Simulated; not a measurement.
Harmonic frequencies (cm⁻¹) at PBE0-D4/def2-TZVP from the program: 42, 137, 242, 300, 356, 585, 764, 838, 979, 1035, 1068, 1174, 1198, 1261, 1296, 1360, 1438, 1482, 1514, 2714, 3017, 3036, 3114, 3132.

Each molecule was computed in one conformer, which needn't be the lowest.

Question: Which molecule is it?
A. `[SiH3][SiH]1O[SiH2]1`
B. `FCOCS`
C. `BCCCl`
D. `FC1=C[CH]1[GeH3]`

Answer: B.

Wall-clock times of runs on species here: PBE0-D4/def2-TZVP vibrational analysis (4 runs), 97 s to 2.9 min each. They ran on 2 to 4 threads of Arm Neoverse V2 or Intel Xeon Platinum 8375C (where recorded). Some shared hosts; development build.
